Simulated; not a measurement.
Cost and result up the ladder for Co(sacsac)3 (C₁₅H₂₁CoS₆) (43 atoms). Total charge 0; singlet. Geometry: PBE-D4/def2-SVP.

```xyz
43

Co    0.0508    0.0369    0.0273
S    -2.1432    0.4564    0.2533
C    -2.7067    0.4457    1.8570
C    -4.1966    0.6882    1.9771
C    -1.9960    0.2355    3.0509
C    -0.6331   -0.0126    3.2901
C    -0.2163   -0.2155    4.7320
S     0.6484   -0.1481    2.1838
H    -4.4150    1.4103    2.7904
H    -4.6279    1.0687    1.0322
H    -4.7145   -0.2619    2.2303
H    -2.6167    0.2789    3.9633
H    -0.6035    0.6059    5.3698
H     0.8833   -0.2632    4.8396
H    -0.6440   -1.1644    5.1212
S    -0.3601   -0.0660   -2.1775
C    -0.3295    1.4347   -2.9756
C    -0.6492    1.3418   -4.4530
C    -0.0674    2.7151   -2.4591
C     0.2512    3.1459   -1.1593
C     0.4465    4.6345   -0.9597
S     0.4343    2.2367    0.2637
H     0.0616    1.9499   -5.0495
H    -0.6201    0.2967   -4.8143
H    -1.6683    1.7414   -4.6449
H    -0.1170    3.5263   -3.2071
H     1.1639    5.0371   -1.7047
H     0.8179    4.8682    0.0554
H    -0.5169    5.1679   -1.1085
S    -0.5291   -2.1314    0.0709
C     0.7351   -3.2118   -0.2822
C     0.3076   -4.6646   -0.2837
C     2.0822   -2.9426   -0.5781
C     2.7902   -1.7314   -0.6679
C     4.2552   -1.8208   -1.0417
S     2.2396   -0.1411   -0.4391
H     1.0493   -5.2952    0.2481
H    -0.6844   -4.8009    0.1868
H     0.2437   -5.0384   -1.3284
H     2.6937   -3.8416   -0.7723
H     4.7826   -2.5390   -0.3801
H     4.7580   -0.8382   -0.9734
H     4.3606   -2.1938   -2.0830
```

The program on 2 threads of AMD EPYC 7R13 on a shared host and a share (18 GiB) of an NVIDIA H100 80GB HBM3. Times are rough, and most runs start from the orbitals of an earlier one. PBE0-D4/def2-TZVP serves as the yardstick here, not as an exact answer. Differences are given only for rows in sets of like size (and for xTB, whose basis is part of the method), since another set adds its own error. Binding counts from free atoms at the same level (Co quartet, S triplet, C triplet, H doublet; other spins of the atoms weren't run), without zero-point energy or a counterpoise term.

The 6-31G sets use Cartesian d functions. B3LYP takes the VWN-RPA correlation. Correlated methods freeze 50 core orbitals; core or outer-core shells of Co are correlated, in sets that lack core-valence functions. The rows differ in basis, and correlated rows in double-zeta sets carry the largest basis error. Single mean-field runs in def2-SVP, def2-TZVP are fitted with def2-universal-jkfit.

Correlated methods converge slowly with the basis, most of all in double-zeta sets.

| level | functions | binding energy per atom (eV) | difference from PBE0-D4/def2-TZVP (eV) | remarks |
| --- | --- | --- | --- | --- |
| PBE0-D4/def2-TZVP (with forces) | 858 | 4.37 | 0.00 | – |
| B3LYP-D4/6-31G | 284 | 4.16 | – | – |
| B3LYP-D4/def2-TZVP | 858 | 4.32 | -0.06 | – |
| PBE-D4/def2-TZVP | 858 | 4.51 | 0.14 | – |
| B97M-V/def2-TZVP | 858 | 4.35 | -0.02 | – |
| MP2/def2-SVP | 454 | 4.17 | – | test for broken spin undecided |
| PBE-D4/def2-SVP | 454 | 4.57 | – | – |
| PBE0-D4/def2-SVP | 454 | 4.42 | – | – |
| BHLYP-D4/def2-TZVP (with forces) | 858 | 4.13 | -0.24 | – |
| r2SCAN-D4/def2-TZVP | 858 | 4.38 | 0.01 | – |

Task: Estimate how long each takes.

Result: PBE-D4/def2-SVP 4.1 s; B3LYP-D4/6-31G 5.5 s; PBE0-D4/def2-SVP 6 s; MP2/def2-SVP 6 s; B3LYP-D4/def2-TZVP 7 s; r2SCAN-D4/def2-TZVP 7 s; PBE-D4/def2-TZVP 8.5 s; BHLYP-D4/def2-TZVP (with forces) 9.6 s; PBE0-D4/def2-TZVP (with forces) 11 s; B97M-V/def2-TZVP 11 s. On shared hardware such times vary by a factor of up to 3.
